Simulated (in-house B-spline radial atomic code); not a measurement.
## Ionising the radium ion Ra⁴⁺ with different functionals

Computed with a radial B-spline atomic code at the basis-set limit: four-component Dirac-Coulomb Hamiltonian, Fermi nucleus of rms radius 5.7211 fm, spin-restricted, spherical fractional occupations for the functionals. The ionisation energy is the difference of two self-consistent energies, [Xe] 4f14 5d10 6s2 6p4 → [Xe] 4f14 5d10 6s2 6p3, without Breit or QED terms; ε is the level of the shell that loses the electron (mean over j). The electron is taken from both j subshells in proportion to 2j + 1, so the result is a j average, not the step between ground levels.

Hybrids are left out here: with spherical fractional occupations of an open shell their exact exchange keeps a self-interaction that integer-occupation calculations don't have.

| method | rung | ΔSCF (eV) | -ε(6p) (eV) |
| --- | --- | --- | --- |
| LDA VWN5 | LDA | 56.36 | 50.67 |
| relativistic LDA | LDA | 56.29 | 50.61 |
| LDA PW92 | LDA | 56.35 | 50.66 |
| LDA exchange-only | LDA | 54.84 | 49.17 |
| PBE | GGA | 56.01 | 50.35 |
| PBEsol | GGA | 56.09 | 50.43 |
| BLYP | GGA | 55.88 | 50.20 |
| RPBE | GGA | 55.92 | 50.28 |
| PW91 | GGA | ? | ? |
| BP86 | GGA | 56.17 | 50.51 |
| AM05 | GGA | 56.08 | 50.42 |
| OLYP | GGA | ? | ? |

Task: What does OLYP give?

Result: ΔSCF 55.99 eV, and -ε(6p) = 50.35 eV.

Task: What does PW91 give?

Result: ΔSCF 56.10 eV, and -ε(6p) = 50.44 eV.

Task: How do they compare with the NIST value?

Result: NIST lists 53 eV ± 1.9 (tabulated theory, ground level to ground level). Errors run from +1.94 to +3.46 eV; all lie within about twice that uncertainty, so the table can't rank the methods.

Run times: 12 timed runs behind this needed 1.9 to 2.3 s of wall time each (median 2.1 s), on one thread (processor not recorded).
